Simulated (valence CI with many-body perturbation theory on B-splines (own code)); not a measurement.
# Cm²⁵⁺: fill in the table

Method: valence CI with perturbative core correlation (CI+MBPT): three valence electrons over a frozen Dirac-Fock core [Xe] 4f14, a basis of 9 s, 9 p, 10 d, 8 f, 5 g, 3 h, 1 i functions for each j, with the one-electron correlation potential Σ1, the two-electron term Σ2, the three-electron term Σ3, Breit, model QED; selected CI, second order for the rest (own B-spline code, finite nucleus).

No measured levels were compared; by estimate terms of the open shell hold to 2 to 4 % of their energy, and close levels can change places. Only levels of the ground parity were solved; by the run's estimate the other parity begins above the list, which can be wrong where configurations are misplaced.

| Level | E (cm⁻¹) |
| --- | --- |
| (5d3/2^3) J=3/2 | 0.0 |
| (5d3/2^2 5d5/2) J=5/2 [a] | ? |
| (5d3/2^2 5d5/2) J=3/2 | 110670 |
| (5d3/2^2 5d5/2) J=7/2 | 119410 |
| (5d3/2^2 5d5/2) J=9/2 | 120500 |
| (5d3/2^2 5d5/2) J=1/2 | ? |
| (5d3/2^2 5d5/2) J=5/2 [b] | 162680 |
| (5d3/2 5d5/2^2) J=7/2 [a] | 217030 |
| (5d3/2 5d5/2^2) J=9/2 | ? |
| (5d3/2 5d5/2^2) J=3/2 [a] | 234190 |
| (5d3/2 5d5/2^2) J=1/2 | 239600 |
| (5d3/2 5d5/2^2) J=5/2 [a] | 242370 |
| (5d3/2 5d5/2^2) J=11/2 | 244800 |
| (5d3/2 5d5/2^2) J=5/2 [b] | 258410 |
| (5d3/2 5d5/2^2) J=7/2 [b] | ? |
| (5d3/2 5d5/2^2) J=3/2 [b] | ? |
| (5d5/2^3) J=9/2 | 343050 |
| (5d5/2^3) J=3/2 | ? |
| (5d5/2^3) J=5/2 | 387630 |

Levels are named by their leading jj configuration (3d3/2^4 stands for four electrons in 3d with j = 3/2), which in mixed levels can hold well under half, so a name can repeat and another be missing. Letters in brackets count levels of one name in rising energy.

Q: The levels stand in rising order. What does the calculation give for the missing energies?

A: (5d3/2^2 5d5/2) J=5/2 [a] 99560; (5d3/2^2 5d5/2) J=1/2 120820; (5d3/2 5d5/2^2) J=9/2 226280; (5d3/2 5d5/2^2) J=7/2 [b] 260390; (5d3/2 5d5/2^2) J=3/2 [b] 296290; (5d5/2^3) J=3/2 367570.

Time and hardware: the run behind this took 70 s (wall time) on one thread of Arm Neoverse V2. The host was shared with other jobs.
